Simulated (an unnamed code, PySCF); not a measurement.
H$_{6}$GeN$_{2}$O$_{2}$, singlet, geometry from GFN2-xTB. Base run: CASSCF(2,3)/STO-3G in PySCF.

Here is a job for PySCF.
```python
from pyscf import gto, scf, mcscf
import numpy

mol = gto.Mole()
mol.atom = '''
    N    -1.250592    1.300594   -0.016376
    Ge    0.002518    0.014186    0.001727
    N     1.615916    0.757225    0.266866
    O    -0.094194   -1.179605    1.286478
    O    -0.258625   -0.807771   -1.528394
    H    -1.447977    1.756448    0.860924
    H    -2.111575    1.087261   -0.495554
    H     1.992337    1.309849   -0.487676
    H     2.332847    0.159131    0.647272
    H    -0.884660   -1.714381    1.309828
    H     0.303717   -1.557986   -1.708160
'''
mol.basis = 'sto-3g'
mol.charge = 0
mol.spin = 0
mol.verbose = 4
mol.build()

mf = scf.RHF(mol)
mf.kernel()
mc = mcscf.CASSCF(mf, 3, 2)
mc.fix_spin_(ss=0.0)
mc.kernel()
occ = numpy.linalg.eigvalsh(mc.fcisolver.make_rdm1(mc.ci, mc.ncas, mc.nelecas))[::-1]
ss = mc.fcisolver.spin_square(mc.ci, mc.ncas, mc.nelecas)[0]
print('natural occupations', occ.round(4), ' <S^2>', round(ss, 4))
```

Programs used: unnamed code, PySCF; a row that names a program was run with it.

Each row names what was changed in the base input (with any setting that the change needs).

| change | ΔE vs base (mEh) | natural occupations | <S^2> of the state |
|---|---|---|---|
| base | 0.000 | 1.98 0.02 0.00 | 0.00 |
| code = unnamed; correction = SC-NEVPT2, all electrons | -177.8 | - | - |
| conv_tol = 1e-5 | 0.013 | 1.98 0.02 0.00 | 0.00 |
| active space = 2 electrons, 4 orbitals | -0.047 | 1.98 0.02 0.00 0.00 | 0.00 |
| active space = 4 electrons, 4 orbitals | -12.956 | 1.98 1.98 0.03 0.01 | 0.00 |
| fix_spin_ = off | 0.000 | 1.98 0.02 0.00 | 0.00 |
| active space = 6 electrons, 8 orbitals | … | … | 0.00 |
| state_average = 2 states | … | - | - |
| orbitals = fixed (CASCI) | 13.112 | 2.00 0.00 0.00 | 0.00 |
| orbitals = fixed (CASCI); correction = SC-NEVPT2 | -173.4 | 2.00 0.00 0.00 | 0.00 |
| solver = newton | … | … | 0.00 |

Some entries are withheld; supply them.


- active space = 6 electrons, 8 orbitals, ΔE vs base (mEh): -41.513
- active space = 6 electrons, 8 orbitals, natural occupations: 1.98 1.97 1.97 0.03 0.02 0.02 0.00 0.00
- state_average = 2 states, ΔE vs base (mEh): 17.536
- solver = newton, ΔE vs base (mEh): 8.069
- solver = newton, natural occupations: 1.99 0.01 0.00

Active orbitals are taken around the Fermi level unless the row says otherwise; CASSCF can end in different local minima, and two programs can end on different orbitals. State-averaged rows give the lowest state.
